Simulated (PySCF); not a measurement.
Isomers of C5H16N2Si.

All values: PBE0/pcSseg-1 (PySCF) at GFN2-xTB geometries, gas phase, one conformer each.

**Question.** Rank by HOMO–LUMO gap, highest first.
A. `[CH3:1][N:2]([CH3:3])[NH:4][Si:5]([CH3:6])([CH3:7])[CH3:8]` with C1–N2–N4–Si5 -132°
B. `[CH3:1][NH:2][C@@:3]([CH3:4])([CH2:5][NH2:6])[SiH2:7][CH3:8]` with C1–N2–C3–C4 -48°, N2–C3–C5–N6 73°, C3–C5–N6–H -63° and 178°, N2–C3–Si7–C8 -163°
C. `[CH3:1][CH2:2][C@@H:3]([CH3:4])[Si@H:5]([NH2:6])[NH:7][CH3:8]` with C1–C2–C3–C4 177°, C2–C3–Si5–N6 -52°, C3–Si5–N6–H 54° and -173°, C3–Si5–N7–C8 -64°
D. `[CH3:1][CH2:2][N:3]([NH:4][SiH3:5])[CH:6]([CH3:7])[CH3:8]` with C1–C2–N3–N4 -70°, C2–N3–N4–Si5 138°, C2–N3–C6–C7 -74°

**Answer.** A (7.64 eV), B (7.50 eV), C (7.34 eV), D (7.04 eV).

**Question.** Rank by the highest IAO charge on any atom, highest value first.
A. `[CH3:1][N:2]([CH3:3])[NH:4][Si:5]([CH3:6])([CH3:7])[CH3:8]` with C1–N2–N4–Si5 -132°
B. `[CH3:1][CH2:2][N:3]([NH:4][SiH3:5])[CH:6]([CH3:7])[CH3:8]` with C1–C2–N3–N4 -70°, C2–N3–N4–Si5 138°, C2–N3–C6–C7 -74°
C. `[CH3:1][CH2:2][C@@H:3]([CH3:4])[Si@H:5]([NH2:6])[NH:7][CH3:8]` with C1–C2–C3–C4 177°, C2–C3–Si5–N6 -52°, C3–Si5–N6–H 54° and -173°, C3–Si5–N7–C8 -64°

**Answer.** A (+1.192 e), C (+1.121 e), B (+0.756 e).

**Question.** Rank by LUMO energy, lowest first.
A. `[CH3:1][CH2:2][C@@H:3]([CH3:4])[Si@H:5]([NH2:6])[NH:7][CH3:8]` with C1–C2–C3–C4 177°, C2–C3–Si5–N6 -52°, C3–Si5–N6–H 54° and -173°, C3–Si5–N7–C8 -64°
B. `[CH3:1][CH2:2][N:3]([NH:4][SiH3:5])[CH:6]([CH3:7])[CH3:8]` with C1–C2–N3–N4 -70°, C2–N3–N4–Si5 138°, C2–N3–C6–C7 -74°
C. `[CH3:1][N:2]([CH3:3])[NH:4][Si:5]([CH3:6])([CH3:7])[CH3:8]` with C1–N2–N4–Si5 -132°

**Answer.** B (0.76 eV), A (0.99 eV), C (1.18 eV).

All values together:

```
                SMILES  μ (D)  HOMO (eV)  LUMO (eV)  lowest IAO charge (e)  highest IAO charge (e)  lowest Hirshfeld charge (e)  highest Hirshfeld charge (e)
CC[C@@H](C)[Si@H](N)NC   0.38      -6.36       0.99             -0.844 (N)             +1.121 (Si)                   -0.315 (N)                   +0.403 (Si)
     CN(C)N[Si](C)(C)C   1.18      -6.46       1.18             -0.742 (C)             +1.192 (Si)                   -0.225 (C)                   +0.431 (Si)
 CN[C@@](C)(CN)[SiH2]C   1.96      -6.29       1.21             -0.710 (C)             +0.750 (Si)                   -0.215 (C)                   +0.311 (Si)
     CCN(N[SiH3])C(C)C   1.53      -6.28       0.76             -0.588 (N)             +0.756 (Si)                   -0.192 (N)                   +0.338 (Si)
```

Conformers: `[CH3:1][CH2:2][C@@H:3]([CH3:4])[Si@H:5]([NH2:6])[NH:7][CH3:8]` with C1–C2–C3–C4 177°, C2–C3–Si5–N6 -52°, C3–Si5–N6–H 54° and -173°, C3–Si5–N7–C8 -64°; `[CH3:1][N:2]([CH3:3])[NH:4][Si:5]([CH3:6])([CH3:7])[CH3:8]` with C1–N2–N4–Si5 -132°; `[CH3:1][NH:2][C@@:3]([CH3:4])([CH2:5][NH2:6])[SiH2:7][CH3:8]` with C1–N2–C3–C4 -48°, N2–C3–C5–N6 73°, C3–C5–N6–H -63° and 178°, N2–C3–Si7–C8 -163°; `[CH3:1][CH2:2][N:3]([NH:4][SiH3:5])[CH:6]([CH3:7])[CH3:8]` with C1–C2–N3–N4 -70°, C2–N3–N4–Si5 138°, C2–N3–C6–C7 -74°.

Run times: 4 timed runs behind this (PBE0/pcSseg-1 NMR shielding; inputs of 24 atoms) took 84 s to 2.9 min of wall time each, on one thread of Arm Neoverse N1 (where recorded). Some hosts were shared, so the times are rough.
